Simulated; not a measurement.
The numbers below are computed, except where a source is named.
Correlation energies from several functionals, in hartree. Species: Mc [Rn] 5f14 6d10 7s2 7p3; Er15+ [Kr] 4d10 4f7; Eu+ [Xe] 4f7 6s1; Si11+ [He] 2s1; Gd3+ [Xe] 4f7. Level of theory: non-relativistic Kohn-Sham, exchange-only PBE, spin-polarised, spherical densities, point nucleus (a radial shooting solver on a logarithmic mesh with Libxc functionals). Every spin shell is full or empty, so the densities are truly spherical. Functionals are evaluated on that one density, not self-consistently.

| functional | Mc | Er15+ | Eu+ | Si11+ | Gd3+ |
|---|---|---|---|---|---|
| PW92 | -12.514 | -5.8311 | -6.1331 | -0.26677 | -6.1704 |
| VWN5 | -12.562 | -5.8555 | -6.1595 | -0.26781 | -6.1969 |
| Wigner | -6.1763 | -2.8228 | -3.2308 | -0.11725 | -3.2262 |
| PBE | -7.6146 | -3.2452 | -3.4972 | -0.058464 | -3.5175 |
| LYP | -6.3883 | -2.9195 | -3.2174 | -0.085580 | -3.2243 |
| revTPSS | -7.6595 | -3.2690 | -3.5326 | -0.058911 | -3.5524 |
| SCAN | -7.6662 | -3.2238 | -3.5379 | -0.059963 | -3.5438 |
| Tao-Mo | -7.4813 | -3.1633 | -3.4014 | -0.041165 | -3.4229 |

Cost: 5 timed runs behind this took 0.11 to 0.54 s of wall time each (median 0.37 s), on one thread (processor not recorded).
